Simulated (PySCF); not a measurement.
**Es(2+) (einsteinium, charge +2) across methods**

[Rn] 5f11, one real determinant. All numbers are calculated (PySCF 2.14, scalar relativity by spin-free X2C-1e, in cc-pVDZ-X2C).

```
method   E (hartree)  mean ε 6p β (eV)  mean ε 5f α (eV)  mean ε 5f β (eV)  Σ⟨r²⟩ (bohr²)   ⟨S²⟩
  PBE0     -33827.61           -40.374           -21.664           -20.040          53.00  3.752
   UHF  -33817.90389           -44.416           -27.186           -24.807          52.63  3.755
   PBE     -33828.76           -38.613           -19.514           -18.099          53.29  3.751
   LDA     -33809.17           -39.013           -19.725           -18.224          53.32  3.751
r2SCAN     -33827.37           -39.130           -19.625           -18.197          53.04  3.752
```

⟨L²⟩ = 34.01 against 42 for a pure I term, so this real determinant mixes terms. Spin-orbit coupling, absent here, splits the open shell strongly.

Cost: 5 timed runs behind this took 2.8 to 21 s of wall time each (median 6.2 s), on one thread of Arm Neoverse V2. The hosts were shared with other jobs, which can slow a run. Work shared with other runs, such as the integrals, isn't counted.
